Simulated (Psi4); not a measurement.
indium atom (In), doublet (core potentials on In).

Input for Psi4:
```
memory 2 GB

molecule mol {
0 2
  In    0.000000    0.000000    0.000000
}

set basis def2-tzvpp
set reference uks

energy('svwn')
print_variables()
```

Q: What does this run give for the dipole moment, number of basis functions?

A: 
```
Item                       Result
-------------------------  ------
dipole moment              0.00 D
number of basis functions      50
```

These values belong to the state on which the SCF converged, which isn't shown to be the lowest.
